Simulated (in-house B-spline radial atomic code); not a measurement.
## RPA and G0W0 on BHandHLYP: Lv II (Lv+)

Configuration [Rn] 5f14 6d10 7s2 7p3, highest spin, mean-field start BHandHLYP. Computed with a B-spline radial code for spherical atoms: all electrons, scalar-relativistic (spin-free one-electron X2C), finite nucleus, each spin shell either full or empty, empty states to l = 9 with an (l + 1/2)⁻⁴ tail; G0W0 by contour deformation at full frequency.

The configuration is carried over from the isoelectronic series.

Without the two-electron picture change, the correlation of inner shells comes somewhat too large for so heavy an element.

Spin-orbit coupling, left out, splits p levels strongly here.

Command:
```bash
python run_gw.py task.json out
```
Settings (radii: box in bohr, nucleus in fm):
```
Z                        116
electrons                115
configuration            [Rn] 5f14 6d10 7s2 7p3
hamiltonian              x2c
method                   bhandhlyp
lmax                     9
rms_radius               6.12259
spin_polarised           True
box_radius               23.78
intervals                69
```

Run time, properties included: 26 s on 1 thread of Arm Neoverse N1, on a shared host.

Energies (hartree):

| term | value |
| --- | --- |
| mean-field total | -51791.35805 |
| Hartree-Fock functional on these orbitals | -51776.94937 |
| direct second order | -12.39 |
| second-order exchange | 2.972 |
| SOSEX correction | 2.8373 |

Q: What is the RPA correlation energy, and what remains with SOSEX?

A: RPA gives -11.04 hartree (-2.61 eV per electron); RPA + SOSEX gives -8.2032, and the second-order doubles -9.4176 hartree (no singles). SOSEX takes back 26 % of the RPA value.

Quasi-particle levels (eV):

```json
{"level": "7p up", "occupied": "yes", "mean field": "-14.888", "Σx - vxc": "-1.79", "Σc": "?", "QP weight": "?", "G0W0": "?"}
{"level": "7s down", "occupied": "yes", "mean field": "-30.45", "Σx - vxc": "-1.25", "Σc": "-1.39", "QP weight": "0.922", "G0W0": "-33.08"}
{"level": "6d down", "occupied": "yes", "mean field": "-37.71", "Σx - vxc": "-3.24", "Σc": "0.47", "QP weight": "0.899", "G0W0": "-40.48"}
{"level": "7p down", "occupied": "no", "mean field": "-9.362", "Σx - vxc": "3.35", "Σc": "-1.93", "QP weight": "0.946", "G0W0": "-7.933"}
```

G0W0 = mean field + (Σx - vxc) + Σc, with Σc (partial-wave tail included) taken at the quasi-particle energy. Only the outer levels were computed. Levels of low weight are left out.

Q: Where does G0W0 put 7p up?

A: At -17.242 eV, with Σc = -0.57 eV and a quasi-particle weight of 0.945.
